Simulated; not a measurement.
(SiH3GeO1.5)8 cube (charge 0, multiplicity 1)

The numbers are results of PBE0-D3(BJ)/def2-SVP // PBE-D3(BJ)/def2-SVP, not measurements.

| Quantity | Result |
|---|---|
| HOMO | -8.04 eV |
| dipole moment | 0.00 D |
| LUMO | -0.68 eV |
| HOMO–LUMO gap | 7.36 eV |
| vertical ionisation energy (Delta-SCF) | 9.01 eV |
| total energy | -19842.3248 Ha |

```xyz
52

Ge     2.4153    -0.0069     1.7030
Ge     0.0140     2.4155     1.7020
Ge    -2.4091     0.0151     1.7100
Ge    -0.0077    -2.4090     1.7108
Ge     2.4102    -0.0146    -1.7090
Ge     0.0084     2.4084    -1.7111
Ge    -2.4142     0.0087    -1.7018
Ge    -0.0123    -2.4160    -1.6999
O      1.4800     1.4676     2.0743
O      1.4654    -1.4706     2.0793
O      2.9383    -0.0116    -0.0038
O     -1.4577     1.4791     2.0816
O      0.0125     2.9353    -0.0056
O     -1.4734    -1.4594     2.0802
O     -2.9369     0.0190     0.0049
O     -0.0100    -2.9400     0.0065
O      1.4719     1.4568    -2.0841
O      1.4611    -1.4812    -2.0761
O     -1.4661     1.4728    -2.0817
O     -1.4777    -1.4659    -2.0690
Si     4.3635    -0.0125     3.0763
H      5.1846    -1.2281     2.7541
H      3.9434    -0.0441     4.5179
H      5.1580     1.2317     2.8003
Si     0.0248     4.3667     3.0711
H      0.0266     3.9501     4.5140
H     -1.2029     5.1786     2.7726
H      1.2574     5.1690     2.7668
Si    -4.3557     0.0251     3.0856
H     -5.1809    -1.1896     2.7707
H     -5.1461     1.2702     2.8019
H     -3.9356     0.0008     4.5273
Si    -0.0164    -4.3525     3.0907
H     -1.2208    -5.1840     2.7533
H     -0.0721    -3.9288     4.5305
H      1.2377    -5.1382     2.8348
Si     4.3538    -0.0260    -3.0889
H      5.1690    -1.2472    -2.7732
H      5.1563     1.2129    -2.8118
H      3.9286    -0.0508    -4.5291
Si     0.0191     4.3530    -3.0895
H     -1.1732     5.2001    -2.7479
H     -0.0468     3.9303    -4.5291
H      1.2843     5.1219    -2.8376
Si    -4.3643     0.0093    -3.0724
H     -5.1904    -1.2013    -2.7443
H     -3.9474    -0.0291    -4.5148
H     -5.1524     1.2581    -2.7987
Si    -0.0264    -4.3633    -3.0743
H     -0.0626    -3.9425    -4.5156
H     -1.2425    -5.1819    -2.7477
H      1.2172    -5.1607    -2.8033
```
